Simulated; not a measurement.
The numbers below are computed, except where a source is named.
Mc I, 115 electrons, occupied as [Rn] 5f14 6d10 7s2 7p1 7d2 (a chosen configuration; the ground configuration is not known). Level of theory: non-relativistic Kohn-Sham, LDA (Slater exchange, VWN5 correlation), spin-polarised, spherical densities, point nucleus; open shells are filled with parallel spins first (spin-orbit coupling, left out, can overturn this in heavy ions); relativity is left out, which matters for an element this heavy (a radial shooting solver on a logarithmic mesh with Libxc functionals).

Local quantities along the radius. ELF = 1/(1 + alpha^2) is the electron localisation function; alpha = (tau - tau_W)/tau_unif compares the Pauli kinetic energy density with that of the uniform gas (summed over spins).

r (bohr),ELF,alpha
0.0007346,0.999,0.02650
0.001036,0.999,0.02909
0.001462,0.999,0.03319
0.002062,0.998,0.03999
0.002932,0.997,0.05244
0.004135,0.994,0.07626
0.005833,0.984,0.1287
0.008228,0.936,0.2611
0.01161,0.723,0.6196
0.0165,0.378,1.282
0.02328,0.413,1.192
0.03284,0.669,0.7041
0.04632,0.617,0.7875
0.06534,0.397,1.232
0.0929,0.611,0.7985
0.131,0.511,0.9791
0.1848,0.466,1.071
0.2607,0.690,0.6701
0.3708,0.250,1.732
0.523,0.711,0.6376
0.7377,0.409,1.201
1.041,0.547,0.9093
1.468,0.622,0.7791
2.087,0.277,1.616
2.944,0.358,1.338
4.153,0.244,1.758
5.858,0.157,2.320
8.263,0.076,3.486
11.75,0.010,9.872
16.57,0.000,61.35

On this mesh the ELF has minima near r = 0.020, 0.065, 0.16, 0.37, 0.88, 2.1 bohr, which separate the shells, and maxima near 0.039 (0.69), 0.11 (0.64), 0.26 (0.69), 0.52 (0.71), 1.2 (0.69), 2.9 (0.36).

The run behind this needed 0.27 s on one thread of Arm Neoverse V2. The host was shared with other jobs, which can slow a run.
